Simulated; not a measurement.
At9+, configuration [Xe] 4f14 5d8.

Calculated with a radial shooting solver on a logarithmic mesh with Libxc functionals: scalar-relativistic Kohn-Sham, PBEsol, spin-polarised, spherical densities, finite nucleus; open shells are filled with parallel spins first (spin-orbit coupling, left out, can overturn this in heavy ions); Fermi nuclear charge, rms radius 5.5391 fm.

Energy parts (hartree):
part                       energy
total                 -22832.3581
kinetic                26065.8794
electron-nucleus      -56829.3842
Hartree                 8331.7245
exchange-correlation    -400.5778

Orbitals (lengths in bohr, moments of r in powers of bohr; r(max) is where P^2 peaks):
orbital  occ.  eigenvalue (hartree)    r(max)   <1/r>
1s up       1             -3526.485  0.009306   107.2
1s down     1             -3526.485  0.009306   107.2
2s up       1             -643.4572   0.05435   25.20
2s down     1             -643.4461   0.05435   25.20
2p up       3             -548.3235   0.04556   21.86
2p down     3             -548.3142   0.04556   21.86
3s up       1             -160.7067    0.1533   9.334
3s down     1             -160.7015    0.1533   9.334
3p up       3             -133.7018    0.1542   8.372
3p down     3             -133.6962    0.1542   8.372
3d up       5             -107.3445    0.1257   7.834
3d down     5             -107.3359    0.1257   7.834
4s up       1             -41.56328    0.3434   4.041
4s down     1             -41.55252    0.3435   4.041
4p up       3             -32.70939    0.3635   3.614
4p down     3             -32.69907    0.3636   3.614
4d up       5             -22.83358    0.3683   3.258
4d down     5             -22.82151    0.3683   3.258
4f up       7             -12.02550    0.3270   2.889
4f down     7             -12.01122    0.3270   2.891
5s up       1             -11.62474    0.7336   1.760
5s down     1             -11.56735    0.7325   1.764
5p up       3              -9.01498    0.8137   1.531
5p down     3              -8.94878    0.8124   1.534
5d up       5              -6.03537    0.9401   1.256
5d down     3              -5.96494    0.9390   1.256
6s up       0              -4.63800     1.525  0.8331
6s down     0              -4.59355     1.530  0.8275
6p up       0              -3.83401     1.737  0.7286
6p down     0              -3.79997     1.745  0.7233

The highest occupied level is 5d down at -162.31 eV. For comparison, the ionisation energy in NIST's Atomic Spectra Database is 169 eV (theoretical). In exact Kohn-Sham theory the highest level is minus the ionisation energy, but local and semilocal functionals leave it too shallow, through self-interaction and a potential that decays too fast; potentials with the right tail come closer. The spin density at the nucleus is -20.03 e/bohr^3 (1s -0.55, 2s -3.73, 3s -0.03, 4s 3.42, 5s -19.15). The electron density at the nucleus is 3.801e+06 e/bohr^3 (large components only).

The calculation behind this took 0.31 s of wall time on one thread (processor not recorded).
